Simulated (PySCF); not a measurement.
Two species compared at the same levels of theory.

First species: C5H13O2P.
SMILES: `CC[P@](C)(=O)COC`

Second species: C5H13O2P.
Z-matrix (Å and degrees, GFN2-xTB geometry), rows numbered from 1:
```
C 
C   1  1.5219
P   2  1.8359  1  109.35
O   3  1.4693  2  113.31  1    56.82
C   3  1.8365  2  107.08  1   -70.13
C   5  1.5282  3  112.56  2  -152.65
C   6  1.5359  5  112.14  3   -46.03
O   7  1.3984  6  113.23  5   -53.44
H   1  1.0879  2  110.97  3  -172.30
H   1  1.0887  2  109.47  3   -52.37
H   1  1.0885  2  110.86  3    67.08
H   2  1.0902  1  111.84  3  -122.59
H   2  1.0935  1  110.23  3   116.57
H   3  1.3981  2  102.73  1  -179.74
H   5  1.0947  3  105.61  2    87.42
H   5  1.0905  3  110.08  2   -29.57
H   6  1.0918  5  110.14  3    74.60
H   6  1.0921  5  108.80  3  -166.91
H   7  1.1010  6  108.82  5    70.21
H   7  1.0945  6  109.12  5  -172.03
H   8  0.9688  7  107.79  6    80.83
```

Levels: PBE0/pcSseg-1 for HOMO energy, LUMO energy and HOMO–LUMO gap. Geometries: GFN2-xTB. Each species is one conformer at its optimised geometry, gas phase, non-relativistic unless stated; the electronic structure was computed with PySCF and density fitting.

The conformers computed, where there is a choice (atom-mapped SMILES and torsion angles):
- `[CH3:1][CH2:2][P@:3]([CH3:4])(=[O:5])[CH2:6][O:7][CH3:8]`: C1–C2–P3–C4 179°, C2–P3–C6–O7 -52°, P3–C6–O7–C8 180°

The conformers of `CC[P@H](=O)CCCO` aren't listed.

Values for the first species:

- HOMO energy: -7.43 eV
- LUMO energy: 1.03 eV
- HOMO–LUMO gap: 8.46 eV

Q: Estimate the same properties for the second species, and the change in each.

A: 
| property | first | second | second less first |
| --- | --- | --- | --- |
| HOMO energy | -7.43 eV | -7.41 eV | +0.02 eV |
| LUMO energy | 1.03 eV | 0.91 eV | -0.12 eV |
| HOMO–LUMO gap | 8.46 eV | 8.32 eV | -0.14 eV |

Run times: of two timed runs behind this (PBE0/pcSseg-1 NMR shielding; inputs of 21 atoms), the shorter took 64 s of wall time and the longer 99 s, on one thread of Arm Neoverse N1 (where recorded). Some hosts were shared with other jobs.
